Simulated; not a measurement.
Reactions of `CC(O)NC=O`.

Calculated with an electronic-structure code (gas phase, PBE0-D4/def2-TZVP geometries, no zero-point term in ΔE). CCSD(T)/CBS adds triple-zeta CCSD(T) − MP2 to the extrapolated MP2 energy (def2 sets, frozen cores). This one scheme is used for every species, atoms too. No spin–orbit coupling; open shells (•) take unrestricted orbitals. Spin–orbit coupling would lower the free atoms: a little for C, O. Bonds to Se are less sure, by a few kJ/mol each and by 10 to 20 or more in all where they break to atoms, as the def2 sets lack core-valence functions. Scalar relativity is left out up to krypton. Each species was taken in one conformer, which may not be the lowest.

```csv
reaction,HF/CBS(def2) (kcal/mol),CCSD/CBS(def2) (kcal/mol),CCSD(T)/CBS(def2) (kcal/mol)
`CC(O)NC=O` + `C=N` → `C=NC(C)O` + `NC=O`,-3.1,-3.0,-3.1
`CC(O)NC=O` + `SS` → `O=CSS` + `CC(N)O`,12.3,8.0,6.8
`CC(O)NC=O` + `NC(F)[SiH3]` → `O=CNC(F)[SiH3]` + `CC(N)O`,1.4,1.2,1.2
`CC(O)NC=O` + H₂Se → `CC(O)[SeH]` + `NC=O`,4.7,2.4,2.1
`CC(O)NC=O` → 3 C• + 7 H• + N• + 2 O•,872.4,1233.0,1255.4
```

Largest T1 diagnostic: 0.017, for `O=CSS`.

Wall times of runs on species here (3 to 13 atoms): PBE0-D4/def2-TZVP vibrational analysis (7 runs), 4.5 s to 2.5 min each; PBE0-D4/def2-TZVP relaxation (11 runs), 1.9 to 44 s each. They ran on 2 to 4 threads of various AMD EPYC, Arm Neoverse and Intel Xeon processors (where recorded). Some hosts were shared with other jobs. The program was a development build.
